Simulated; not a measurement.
The same substitution along the group O, S, Te.

Program: an electronic-structure code. Geometries: PBE0-D4/def2-TZVP. ΔE: electronic, gas phase. CCSD(T)/CBS adds triple-zeta CCSD(T) − MP2 to the extrapolated MP2 energy (def2 sets, frozen cores). This one scheme is used for every species. DFT in def2-TZVPP. B3LYP here is the variant with VWN-RPA as its local correlation; programs differ in this. def2 core potentials past Kr. For Te outer-core shells are correlated without core-valence functions, which leaves a few kJ/mol of doubt a bond. One conformer a species, not always the lowest.

```
                               reaction  MP2/CBS(def2) (eV)  HF/CBS(def2) (eV)  B3LYP-D4 (eV)  PBE-D4 (eV)
        `BNCO` + `C=N` → `C=NCO` + `BN`               -0.08              -0.07          -0.08        -0.09
        `BNCS` + `C=N` → `C=NCS` + `BN`               -0.18              -0.15          -0.16        -0.17
`BNC[TeH]` + `C=N` → `C=NC[TeH]` + `BN`               -0.23              -0.10          -0.22        -0.27
```

Task: Give the CCSD(T)/CBS values in the same order. (An estimate is asked.)

Result: The calculation gave: -0.06, -0.15, -0.18 eV.

Largest T1 diagnostic: 0.013, for `BNCS`.

Wall-clock times of runs on species here (5 to 10 atoms): PBE-D4/def2-TZVPP single point (8 runs), 0.7 to 4 s each on 2 to 4 threads; PBE0-D4/def2-TZVP vibrational analysis (6 runs), 9 s to 2.9 min each on 2 threads. They ran on various Arm Neoverse and Intel Xeon processors (where recorded). Some hosts were shared with other jobs. The program was a development build.
